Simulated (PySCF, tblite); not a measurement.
Isomers of C7H13P, one GFN2-xTB conformer each. Single-point energies are computed at PBE0/pcSseg-1 (PySCF, gas phase, no added dispersion term), electronic only.

Question: Rank them by PBE0/pcSseg-1 energy, lowest first (kJ/mol).
A. `C1CP2CCC1CC2`
B. `[CH3:1][CH2:2][CH2:3][CH2:4][P:5]1[CH:6]=[C:7]1[CH3:8]` with C1–C2–C3–C4 -64°, C2–C3–C4–P5 81°, C3–C4–P5–C6 49°
C. `[CH2:1]1[CH2:2][CH:3]2[CH2:4][CH2:5][CH2:6][P:7]2[CH2:8]1` with C8–C1–C2–C3 -50°, C1–C2–C3–C4 -80°, C2–C3–C4–C5 138°, C3–C4–C5–C6 -45°
D. `C=[P@]12CC[C@H](CC1)C2`
E. `[CH3:1][P:2]([CH3:3])[C:4]1=[CH:5][CH2:6][CH2:7][CH2:8]1` with C1–P2–C4–C5 26°, C4–C5–C6–C7 -14°, C5–C6–C7–C8 20°, C6–C7–C8–C4 -20°, P2–C4–C8–C7 -163°
F. `[CH3:1][CH2:2][CH2:3][P:4]1[CH:5]=[C:6]1[CH2:7][CH3:8]` with C1–C2–C3–P4 -63°, C2–C3–P4–C5 113°, C5–C6–C7–C8 -10°
G. `[CH:1]#[C:2][CH2:3][P:4]([CH3:5])[CH:6]([CH3:7])[CH3:8]` with C2–C3–P4–C5 66°, C3–P4–C6–C7 72°

Answer: C (0.0), A (5.5), E (71.7), D (165.5), F (212.1), B (219.7), G (226.1).

As drawn, the highest has a C≡C bond, which the lowest lacks. Neighbours about 10 kJ/mol apart or less (C1CC2CCCP2C1 and C1CP2CCC1CC2; CCCP1C=C1CC and CCCCP1C=C1C; CCCCP1C=C1C and C#CCP(C)C(C)C) can change places with a better method, another conformer or zero-point energy. GFN2-xTB itself gives, in the same order: 0.0, 5.4, 105.8, 159.0, 261.1, 264.4, 254.5. Both levels put the same isomer lowest; measured from each level's own lowest isomer, the values differ by up to 49.0 kJ/mol (CCCP1C=C1CC: 261.1 against 212.1).

Which frontier levels, dipoles and rotational constants go with these structures?

| SMILES | HOMO (eV, PBE0/pcSseg-1) | LUMO (eV) | dipole (D) | A, B, C (MHz) |
| --- | --- | --- | --- | --- |
| C1CC2CCCP2C1 | -6.39 | 1.12 | 1.52 | 2600, 1777, 1373 |
| C1CP2CCC1CC2 | -6.31 | 1.06 | 1.54 | 2215, 1865, 1865 |
| CP(C)C1=CCCC1 | -6.16 | 0.35 | 1.26 | 3250, 1121, 928.7 |
| C=[P@]12CC[C@H](CC1)C2 | -5.19 | 0.91 | 3.33 | 2810, 1727, 1476 |
| CCCP1C=C1CC | -6.28 | 0.07 | 1.83 | 4323, 754.4, 733.8 |
| CCCCP1C=C1C | -6.24 | 0.13 | 1.80 | 3620, 917.1, 865.1 |
| C#CCP(C)C(C)C | -6.70 | 0.79 | 1.58 | 3335, 979.9, 816.6 |

What happens when harmonic zero-point energies from GFN2-xTB frequencies are added?

| SMILES | ZPE (kJ/mol) | electronic (kJ/mol) | with ZPE (kJ/mol) |
| --- | --- | --- | --- |
| C1CC2CCCP2C1 | 486.3 | 0.0 | 0.0 |
| C1CP2CCC1CC2 | 487.4 | 5.5 | 6.7 |
| CP(C)C1=CCCC1 | 471.6 | 71.7 | 57.1 |
| C=[P@]12CC[C@H](CC1)C2 | 473.1 | 165.5 | 152.3 |
| CCCP1C=C1CC | 469.1 | 212.1 | 195.0 |
| CCCCP1C=C1C | 469.1 | 219.7 | 202.6 |
| C#CCP(C)C(C)C | 461.2 | 226.1 | 201.1 |

The zero-point energies span 26.2 kJ/mol. The lowest isomer stays, but the order above it changes.

As an exercise, what shares would exp(−E/RT) give at 1000 K from these electronic energies alone (no entropy, no degeneracies)?

RT = 8.314 kJ/mol: C1CC2CCCP2C1 66.0 %, C1CP2CCC1CC2 34.0 %, CP(C)C1=CCCC1 under 0.1 %, C=[P@]12CC[C@H](CC1)C2 under 0.1 %, CCCP1C=C1CC under 0.1 %, CCCCP1C=C1C under 0.1 %, C#CCP(C)C(C)C under 0.1 %.

Wall-clock times with 21 atoms in the input, where recorded: PBE0/pcSseg-1 NMR shielding in PySCF (7 runs), 39 s to 2.3 min each. They ran on one thread of Arm Neoverse N1 or Intel Xeon Platinum 8375C (where recorded). The times give a sense of scale. Some hosts were shared with other jobs, which can slow a run.
